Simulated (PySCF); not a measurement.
One of the candidates below gave these computed data.

All candidates are C7H7N.

- UV, first state: lowest singlet excitation: 4.26 eV (291 nm, f = 0.063) [TDDFT CAM-B3LYP/def2-SVPD]
- 13C NMR: chemical shifts (computed TMS as zero) by class: 157.4 (1 C), 153.9 (1 C), 134.6 (2 C), 131.0 (1 C), 125.1 (2 C) ppm [GIAO PBE0/pcSseg-1]
- NMR, other nuclei: isotropic shieldings of nuclei other than C and H, by class: -147 (1 N) ppm [GIAO PBE0/pcSseg-1]
- Dipole: 1.47 D [CAM-B3LYP/def2-SVPD]
- UV, strongest line: among the 8 lowest singlet transitions: S7 at 6.95 eV (178 nm, f = 0.545) [TDDFT CAM-B3LYP/def2-SVPD]
- Polarisability: 89.1 au [CAM-B3LYP/def2-SVPD]
- Triplet: lowest triplet excitation (Tamm–Dancoff): 3.37 eV [TDA CAM-B3LYP/def2-SVPD]
- Rotational structure: rotational constants A, B, C: 5.287, 1.636, 1.277 GHz [GFN2-xTB]

Gas-phase values; electronic properties from PySCF, density fitting. Levels stand in brackets. One conformer (not necessarily the lowest) at the GFN2-xTB geometry, without solvent, vibrations or thermal averaging. NMR values are class means; diastereotopic atoms form classes of their own.

Task: Which candidate is it?
A. `N#CCC1=C[C@@H]2C[C@H]12`
B. `C=Nc1ccccc1`
C. `C=Cc1ccncc1`
D. `[H]/N=C/CC#CC#CC`

Result: B. It is `C=Nc1ccccc1`. Numbering: `[CH2:1]=[N:2][c:3]1[cH:4][cH:5][cH:6][cH:7][cH:8]1`. Its formula, C7H7N, gives 5 degrees of unsaturation: 1 ring and 4 π bonds in the structure found (Kekulé form). 7 carbons fall into 5 classes; from least to most shielded: aromatic carbon bearing nitrogen [C3] (157.4 ppm), imine carbon [C1] (153.9 ppm), aromatic CH carbon [C5/C7] (134.6 ppm, 2 C), aromatic CH carbon [C6] (131.0 ppm), aromatic CH carbon [C4/C8] (125.1 ppm, 2 C, up to 10.0 ppm apart in this geometry). The other shieldings belong to: -147 ppm, imine nitrogen [N2]. The optimised geometry has point group C1 and is an asymmetric top.

The others, at the same levels:
- `C=Cc1ccncc1` fails: its computed 13C shifts are 156.6 (2 C), 148.3 (1 C), 144.0 (1 C), 125.0 (2 C), 123.5 (1 C) ppm, rotational constant A is 5.513 GHz (against 5.287 GHz) and smallest rotational constant is 1.221 GHz (against 1.277 GHz).
- `N#CCC1=C[C@@H]2C[C@H]12` fails: it has 7 carbon classes against 5; its computed 13C shifts are 158.1 (1 C), 149.9 (1 C), 121.0 (1 C), 54.7 (1 C), 21.0 (1 C), 20.5 (1 C), 16.2 (1 C) ppm and smallest rotational constant is 1.198 GHz (against 1.277 GHz).
- `[H]/N=C/CC#CC#CC` fails: its computed lowest singlet excitation is 4.74 eV (262 nm, f = 0.000) (against 4.26 eV), lowest triplet excitation (Tamm–Dancoff) is 3.93 eV (against 3.37 eV) and strongest line among the 8 lowest singlet transitions is S8 at 6.73 eV (184 nm, f = 0.082) (against S7 at 6.95 eV).

Each candidate is one conformer, not necessarily the lowest. The conformers computed, where there is a choice (atom-mapped SMILES and torsion angles):
- `[CH2:1]=[N:2][c:3]1[cH:4][cH:5][cH:6][cH:7][cH:8]1`: C1–N2–C3–C4 48°
- `[CH2:1]=[CH:2][c:3]1[cH:4][cH:5][n:6][cH:7][cH:8]1`: C1–C2–C3–C4 0°
- `[N:1]#[C:2][CH2:3][C:4]1=[CH:5][C@@H:6]2[CH2:7][C@H:8]12`: C2–C3–C4–C5 -127°
- `[H]/[N:8]=[CH:7]/[CH2:6][C:5]#[C:4][C:3]#[C:2][CH3:1]`: C5–C6–C7–N8 -129°

Run times: 6 timed runs behind this (inputs of 15 atoms) needed 21 s to 2.1 min of wall time each (median 38 s), on one thread of Intel Xeon at 2.5 GHz (where recorded). Of these: PBE0/pcSseg-1 NMR shielding (3 runs), 21 to 37 s each; TDDFT CAM-B3LYP/def2-SVPD (2 runs), 67 s to 2.1 min each. The times give a sense of scale, and aren't a controlled comparison. Some hosts were shared with other jobs.
